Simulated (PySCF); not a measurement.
PySCF input file for 2-bromobut-1-en-3-yne (C4H3Br), SMILES C=C(Br)C#C, M06-2X/def2-TZVP. Geometry: B3LYP-D3(BJ)/def2-SVP.

```python
import numpy as np
from pyscf import gto, scf, dft, lo
from pyscf.data import radii
from pyscf.prop.polarizability import rks as pol

mol = gto.M(
    atom='''
    C     1.00783773    2.67742960    0.00000000
    C     0.26005283    1.72135077    0.00000000
    C    -0.59935487    0.59078817    0.00000000
    C    -1.93945053    0.63218067    0.00000000
    Br    0.31274789   -1.10217152    0.00000000
    H     1.66679230    3.52529577    0.00000000
    H    -2.44815717    1.59908682    0.00000000
    H    -2.53932223   -0.27887462    0.00000000
    ''',
    basis='def2-TZVP',
    charge=0,
    spin=0,
    symmetry=True,
    max_memory=1600,
    verbose=4,
)
mf = dft.RKS(mol, xc='m06-2x').density_fit(auxbasis='def2-universal-jkfit')
mf.grids.level = 4
mf.conv_tol = 1e-10
mf.max_cycle = 100
mf.kernel()
mf.analyze()

# [left out here: the lines that compute and print the populations, bond orders and multipoles]
```

Output:

```
PySCF version 2.14.0

[INPUT] verbose = 4
[INPUT] num. atoms = 8
[INPUT] num. electrons = 62
[INPUT] charge = 0
[INPUT] spin (= nelec alpha-beta = 2S) = 0
[INPUT] symmetry True subgroup None
[INPUT] Mole.unit = angstrom
[INPUT] Symbol           X                Y                Z      unit          X                Y                Z       unit  Magmom
[INPUT]  1 C      1.007837730000   2.677429600000   0.000000000000 AA    1.904537287703   5.059608661804   0.000000000000 Bohr   0.0
[INPUT]  2 C      0.260052830000   1.721350770000   0.000000000000 AA    0.491428626618   3.252881519609   0.000000000000 Bohr   0.0
[INPUT]  3 C     -0.599354870000   0.590788170000   0.000000000000 AA   -1.132616555724   1.116427838933   0.000000000000 Bohr   0.0
[INPUT]  4 C     -1.939450530000   0.632180670000   0.000000000000 AA   -3.665030333843   1.194648327544   0.000000000000 Bohr   0.0
[INPUT]  5 Br     0.312747890000  -1.102171520000   0.000000000000 AA    0.591007858136  -2.082802315096   0.000000000000 Bohr   0.0
[INPUT]  6 H      1.666792300000   3.525295770000   0.000000000000 AA    3.149780953534   6.661843513388   0.000000000000 Bohr   0.0
[INPUT]  7 H     -2.448157170000   1.599086820000   0.000000000000 AA   -4.626346561190   3.021836139202   0.000000000000 Bohr   0.0
[INPUT]  8 H     -2.539322230000  -0.278874620000   0.000000000000 AA   -4.798623556720  -0.526996654892   0.000000000000 Bohr   0.0

nuclear repulsion = 262.503586206483
point group symmetry = Cs
symmetry origin: [3.04794512e-10 9.14383737e-10 0.00000000e+00]
symmetry axis x: [1.00000000e+00 3.55906579e-09 0.00000000e+00]
symmetry axis y: [-3.55906579e-09  1.00000000e+00  0.00000000e+00]
symmetry axis z: [0. 0. 1.]
num. orbitals of irrep A' = 131
num. orbitals of irrep A" = 59
number of shells = 72
number of NR pGTOs = 311
number of NR cGTOs = 190
basis = def2-TZVP
ecp = {}


[settings echo left out]
init E= -2727.95044367813
HOMO (A") = -0.269908414591715  LUMO (A") = -0.0764490094566312  gap/eV = 5.26430
cycle= 1 E= -2728.27888403455  delta_E= -0.328  |g|= 0.393  |ddm|= 3.26
HOMO (A") = -0.308331788300757  LUMO (A") = -0.0343506574632517  gap/eV = 7.45541
cycle= 2 E= -2728.27963729175  delta_E= -0.000753  |g|=  0.4  |ddm|= 0.82
HOMO (A") = -0.304186232164644  LUMO (A") = -0.0182116264193484  gap/eV = 7.78177
cycle= 3 E= -2728.31171446816  delta_E= -0.0321  |g|= 0.115  |ddm|= 0.316
HOMO (A") = -0.311056132632471  LUMO (A") = -0.0238901242677825  gap/eV = 7.81419
cycle= 4 E= -2728.31445435835  delta_E= -0.00274  |g|= 0.0485  |ddm|= 0.103
HOMO (A") = -0.310261478845457  LUMO (A") = -0.0221094686287975  gap/eV = 7.84102
cycle= 5 E= -2728.31497022919  delta_E= -0.000516  |g|= 0.0139  |ddm|= 0.0405
HOMO (A") = -0.30989049534385  LUMO (A") = -0.0215870663643072  gap/eV = 7.84514
cycle= 6 E= -2728.31501230497  delta_E= -4.21e-05  |g|= 0.00349  |ddm|= 0.013
HOMO (A") = -0.30975453659923  LUMO (A") = -0.02147291052413  gap/eV = 7.84454
cycle= 7 E= -2728.31501581971  delta_E= -3.51e-06  |g|= 0.00103  |ddm|= 0.00538
HOMO (A") = -0.309839689303617  LUMO (A") = -0.0215467475545266  gap/eV = 7.84485
cycle= 8 E= -2728.3150161215  delta_E= -3.02e-07  |g|= 0.000305  |ddm|= 0.00204
HOMO (A") = -0.309814840876835  LUMO (A") = -0.0214975673323137  gap/eV = 7.84551
cycle= 9 E= -2728.31501615038  delta_E= -2.89e-08  |g|= 9.33e-05  |ddm|= 0.000588
HOMO (A") = -0.309816033915234  LUMO (A") = -0.0215001010487184  gap/eV = 7.84548
cycle= 10 E= -2728.31501615312  delta_E= -2.74e-09  |g|= 2.12e-05  |ddm|= 0.000197
HOMO (A") = -0.30981831304618  LUMO (A") = -0.0215014113973098  gap/eV = 7.84550
cycle= 11 E= -2728.31501615325  delta_E= -1.31e-10  |g|= 6.06e-06  |ddm|= 5.79e-05
HOMO (A") = -0.309817766814735  LUMO (A") = -0.0215006528989194  gap/eV = 7.84551
cycle= 12 E= -2728.31501615326  delta_E= -9.09e-12  |g|= 2.76e-06  |ddm|= 1.35e-05
HOMO (A") = -0.309818134214974  LUMO (A") = -0.0215012152586018  gap/eV = 7.84550
Extra cycle  E= -2728.31501615326  delta_E= 3.64e-12  |g|= 4.11e-06  |ddm|= 5.71e-06
converged SCF energy = -2728.31501615326
**** SCF Summaries ****
Total Energy =                       -2728.315016153255783
Nuclear Repulsion Energy =             262.503586206483362
One-electron Energy =                -4310.963376035225338
Two-electron Energy =                 1320.144773675486476
Two-electron Coulomb Energy =         1434.185302503276716
DFT Exchange-Correlation Energy =     -114.040528827790240
HOMO-LUMO gap [eV] =                     7.845502977818903
Wave-function symmetry = A'
occupancy for each irrep:     A'   A"
                              24    7
**** MO energy ****
MO #1 (A' #1), energy= -485.380658079759 occ= 2
MO #2 (A' #2), energy= -63.3654797079172 occ= 2
MO #3 (A' #3), energy= -57.1850280056512 occ= 2
MO #4 (A" #1), energy= -57.1825191191579 occ= 2
MO #5 (A' #4), energy= -57.1824307171661 occ= 2
MO #6 (A' #5), energy= -10.6318510901165 occ= 2
MO #7 (A' #6), energy= -10.5705696276456 occ= 2
MO #8 (A' #7), energy= -10.5669474576869 occ= 2
[...]
pop of  0 C 4px           0.00101
pop of  0 C 4py           0.00142
pop of  0 C 4pz           0.00024
pop of  0 C 3dxy          0.00216
pop of  0 C 3dyz          0.00027
pop of  0 C 3dz^2         0.00077
pop of  0 C 3dxz          0.00018
pop of  0 C 3dx2-y2       0.00062
pop of  0 C 4dxy          0.00009
pop of  0 C 4dyz          0.00016
pop of  0 C 4dz^2         0.00002
pop of  0 C 4dxz          0.00010
pop of  0 C 4dx2-y2       0.00024
pop of  0 C 4f-3          0.00053
pop of  0 C 4f-2          0.00015
pop of  0 C 4f-1          0.00081
pop of  0 C 4f+0          0.00010
pop of  0 C 4f+1          0.00050
pop of  0 C 4f+2          0.00001
pop of  0 C 4f+3          0.00182
pop of  1 C 1s            1.99994
pop of  1 C 2s            0.93645
pop of  1 C 3s            0.00626
pop of  1 C 4s            0.00065
pop of  1 C 5s            0.00024
pop of  1 C 2px           1.03071
pop of  1 C 2py           1.04223
pop of  1 C 2pz           1.00247
pop of  1 C 3px           0.00363
pop of  1 C 3py           0.00391
pop of  1 C 3pz           0.00072
pop of  1 C 4px           0.00062
pop of  1 C 4py           0.00093
pop of  1 C 4pz           0.00002
pop of  1 C 3dxy          0.00193
pop of  1 C 3dyz          0.00026
pop of  1 C 3dz^2         0.00082
pop of  1 C 3dxz          0.00064
pop of  1 C 3dx2-y2       0.00064
pop of  1 C 4dxy          0.00008
pop of  1 C 4dyz          0.00022
pop of  1 C 4dz^2         0.00003
pop of  1 C 4dxz          0.00008
pop of  1 C 4dx2-y2       0.00049
pop of  1 C 4f-3          0.00073
pop of  1 C 4f-2          0.00033
pop of  1 C 4f-1          0.00077
pop of  1 C 4f+0          0.00022
pop of  1 C 4f+1          0.00047
pop of  1 C 4f+2          0.00005
pop of  1 C 4f+3          0.00170
pop of  2 C 1s            1.99995
pop of  2 C 2s            0.97291
pop of  2 C 3s            0.00419
pop of  2 C 4s            0.00149
pop of  2 C 5s            0.00020
pop of  2 C 2px           1.03536
pop of  2 C 2py           0.91308
pop of  2 C 2pz           1.05259
pop of  2 C 3px           0.00424
pop of  2 C 3py           0.00370
pop of  2 C 3pz           0.00107
pop of  2 C 4px           0.00140
pop of  2 C 4py           0.00183
pop of  2 C 4pz           0.00018
pop of  2 C 3dxy          0.00191
pop of  2 C 3dyz          0.00127
pop of  2 C 3dz^2         0.00257
pop of  2 C 3dxz          0.00151
pop of  2 C 3dx2-y2       0.00178
pop of  2 C 4dxy          0.00043
pop of  2 C 4dyz          0.00011
pop of  2 C 4dz^2         0.00010
pop of  2 C 4dxz          0.00005
pop of  2 C 4dx2-y2       0.00022
pop of  2 C 4f-3          0.00023
pop of  2 C 4f-2          0.00004
pop of  2 C 4f-1          0.00054
pop of  2 C 4f+0          0.00054
pop of  2 C 4f+1          0.00080
pop of  2 C 4f+2          0.00003
pop of  2 C 4f+3          0.00098
pop of  3 C 1s            1.99995
pop of  3 C 2s            1.02969
pop of  3 C 3s            0.00378
pop of  3 C 4s            0.00077
pop of  3 C 5s            0.00008
pop of  3 C 2px           1.05219
pop of  3 C 2py           1.13430
pop of  3 C 2pz           0.97955
pop of  3 C 3px           0.00613
pop of  3 C 3py           0.00385
pop of  3 C 3pz           0.00411
pop of  3 C 4px           0.00099
pop of  3 C 4py           0.00037
pop of  3 C 4pz           0.00020
pop of  3 C 3dxy          0.00092
pop of  3 C 3dyz          0.00009
pop of  3 C 3dz^2         0.00222
pop of  3 C 3dxz          0.00085
pop of  3 C 3dx2-y2       0.00246
pop of  3 C 4dxy          0.00058
pop of  3 C 4dyz          0.00002
pop of  3 C 4dz^2         0.00007
pop of  3 C 4dxz          0.00008
pop of  3 C 4dx2-y2       0.00004
pop of  3 C 4f-3          0.00014
pop of  3 C 4f-2          0.00002
pop of  3 C 4f-1          0.00052
pop of  3 C 4f+0          0.00016
pop of  3 C 4f+1          0.00047
pop of  3 C 4f+2          0.00001
pop of  3 C 4f+3          0.00102
pop of  4 Br 1s           1.99997
pop of  4 Br 2s           1.99918
pop of  4 Br 3s           1.99775
pop of  4 Br 4s           1.91463
pop of  4 Br 5s           0.00267
pop of  4 Br 6s           0.00261
pop of  4 Br 2px          1.99998
pop of  4 Br 2py          1.99998
pop of  4 Br 2pz          1.99999
pop of  4 Br 3px          1.99983
pop of  4 Br 3py          1.99976
pop of  4 Br 3pz          1.99985
pop of  4 Br 4px          1.80264
pop of  4 Br 4py          1.33770
pop of  4 Br 4pz          1.94877
pop of  4 Br 5px          0.00254
pop of  4 Br 5py          0.00332
pop of  4 Br 5pz          0.00131
pop of  4 Br 6px          0.00025
pop of  4 Br 6py          0.00020
pop of  4 Br 6pz          0.00029
pop of  4 Br 3dxy         1.99997
pop of  4 Br 3dyz         1.99997
pop of  4 Br 3dz^2        1.99997
pop of  4 Br 3dxz         1.99997
pop of  4 Br 3dx2-y2      1.99997
pop of  4 Br 4dxy         0.00354
pop of  4 Br 4dyz         0.00186
pop of  4 Br 4dz^2        0.00150
pop of  4 Br 4dxz         0.00111
pop of  4 Br 4dx2-y2      0.00215
pop of  4 Br 5dxy         0.00022
pop of  4 Br 5dyz         0.00003
pop of  4 Br 5dz^2        0.00003
pop of  4 Br 5dxz         0.00007
pop of  4 Br 5dx2-y2      0.00048
pop of  4 Br 6dxy         0.00005
pop of  4 Br 6dyz         0.00002
pop of  4 Br 6dz^2        0.00003
pop of  4 Br 6dxz         0.00002
pop of  4 Br 6dx2-y2      0.00004
pop of  4 Br 4f-3         0.00032
pop of  4 Br 4f-2         0.00019
pop of  4 Br 4f-1         0.00020
pop of  4 Br 4f+0         0.00016
pop of  4 Br 4f+1         0.00007
pop of  4 Br 4f+2         0.00010
pop of  4 Br 4f+3         0.00041
pop of  5 H 1s            0.80722
pop of  5 H 2s            0.00754
pop of  5 H 3s            0.00408
pop of  5 H 2px           0.00046
pop of  5 H 2py           0.00072
pop of  5 H 2pz           0.00008
pop of  6 H 1s            0.84746
pop of  6 H 2s            0.00556
pop of  6 H 3s            0.00286
pop of  6 H 2px           0.00025
pop of  6 H 2py           0.00065
pop of  6 H 2pz           0.00016
pop of  7 H 1s            0.84855
pop of  7 H 2s            0.00569
pop of  7 H 3s            0.00290
pop of  7 H 2px           0.00031
pop of  7 H 2py           0.00060
pop of  7 H 2pz           0.00013
 [note: PySCF takes these on meta-Lowdin orbitals]
 ** Mulliken atomic charges  **
charge of    0C =     -0.16993
charge of    1C =     -0.03823
charge of    2C =     -0.00532
charge of    3C =     -0.22564
charge of    4Br =     -0.02569
charge of    5H =      0.17991
charge of    6H =      0.14307
charge of    7H =      0.14183
Dipole moment(X, Y, Z, Debye): -0.81165,  1.25113,  0.00000
Mulliken charges [-0.0803 -0.005  -0.0811 -0.2908 -0.0765  0.2173  0.1589  0.1574] spin [0. 0. 0. 0. 0. 0. 0. 0.]
lowdin charges [-0.0524 -0.1177 -0.4247 -0.1596  0.3462  0.1341  0.1406  0.1336] spin [0. 0. 0. 0. 0. 0. 0. 0.]
meta_lowdin charges [-0.1699 -0.0382 -0.0053 -0.2256 -0.0257  0.1799  0.1431  0.1418] spin [0. 0. 0. 0. 0. 0. 0. 0.]
IAO charges [-0.1974 -0.0336 -0.0532 -0.2816  0.0123  0.2092  0.1726  0.1717] spin [0. 0. 0. 0. 0. 0. 0. 0.]
bond order C1-C2: Mayer 2.926, Wiberg (Lowdin) 2.885
bond order C1-C3: Mayer -0.065, Wiberg (Lowdin) 0.283
bond order C2-C3: Mayer 1.102, Wiberg (Lowdin) 1.328
bond order C2-C4: Mayer 0.015, Wiberg (Lowdin) 0.264
bond order C3-C4: Mayer 1.793, Wiberg (Lowdin) 2.046
bond order C2-Br5: Mayer -0.109, Wiberg (Lowdin) 0.172
bond order C3-Br5: Mayer 1.178, Wiberg (Lowdin) 1.494
bond order C4-Br5: Mayer 0.031, Wiberg (Lowdin) 0.226
bond order C1-H6: Mayer 0.879, Wiberg (Lowdin) 0.915
bond order C2-H6: Mayer 0.071, Wiberg (Lowdin) 0.121
bond order C3-H7: Mayer -0.011, Wiberg (Lowdin) 0.117
bond order C4-H7: Mayer 0.946, Wiberg (Lowdin) 0.873
bond order C3-H8: Mayer -0.001, Wiberg (Lowdin) 0.116
bond order C4-H8: Mayer 0.951, Wiberg (Lowdin) 0.884
dipole / D [-0.8116  1.2511  0.    ] traceless quadrupole (Buckingham) / D A [[ 3.542   3.4815  0.    ]
 [ 3.4815  4.5313  0.    ]
 [ 0.      0.     -8.0733]]
ESP charges [-0.4603  0.1405 -0.0107 -0.3414 -0.0468  0.3316  0.1994  0.1877]
Isotropic polarizability 66.7774687059
Polarizability anisotropy 41.2391446319
```

Self-consistency was reached.

Cost: roughly 2.8 core-minutes.
